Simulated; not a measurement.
Calculated with an electronic-structure code (gas phase, PBE0-D4/def2-TZVP geometries, no zero-point term in ΔE). CCSD(T)/CBS adds triple-zeta CCSD(T) − MP2 to the extrapolated MP2 energy (def2 sets, frozen cores). This one scheme is used for every species. DFT in def2-TZVPP. Each species was taken in one conformer, which may not be the lowest.

`O[SiH2]CS` + NH₃ → `NC[SiH2]O` + H₂S  (substitution at a C–S bond)

```json
{"level": "CAM-B3LYP-D4", "ΔE (kJ/mol)": "32.5"}
{"level": "SCS-MP2/def2-QZVPP", "ΔE (kJ/mol)": "40.8"}
```

Question: What does CCSD(T)/CBS give? (Best estimate.)

Answer: The calculation gave: +40.8 kJ/mol. The listed levels differ from it by -8.3, 0.0 kJ/mol.

Largest T1 diagnostic among the species: 0.011.

Leaving LDA and LC-ωPBE aside and taking each functional with its dispersion term where it has one, the values, not all of them listed here, spread over 7.4 kJ/mol, from CAM-B3LYP-D4 to r2SCAN-D4. LDA lies −4.3 kJ/mol from PBE without D4. The D4 term adds +3.6 kJ/mol with B3LYP and +1.9 kJ/mol with PBE0; it sums over pairs of atoms, weighted by their polarisabilities, and B3LYP, whose exchange is more repulsive, gets the larger term. In def2-TZVPP, CCSD(T) changes the Hartree–Fock value by +6.6 kJ/mol (the triples alone add +2.2 kJ/mol) and MP2 changes it by +12.4 kJ/mol.

B3LYP here is the variant with VWN-RPA as its local correlation; programs differ in this.

CCSD(T)/CBS has its own doubt, a few kJ/mol and more with outer-core shells, so smaller differences from it don't rank the levels.

Wall times of runs on species here (3 to 11 atoms): PBE0-D4/def2-TZVPP single point (4 runs), 0.25 to 3.6 s each; B3LYP-D4/def2-TZVPP single point (4 runs), 0.25 to 5.5 s each; PBE0-D4/def2-TZVP relaxation (4 runs), 0.6 to 44 s each; PBE0-D4/def2-TZVP vibrational analysis (4 runs), 2.9 s to 2.5 min each. They ran on 2 threads of various AMD EPYC and Arm Neoverse processors (where recorded). Some hosts were shared with other jobs. The program was a development build.
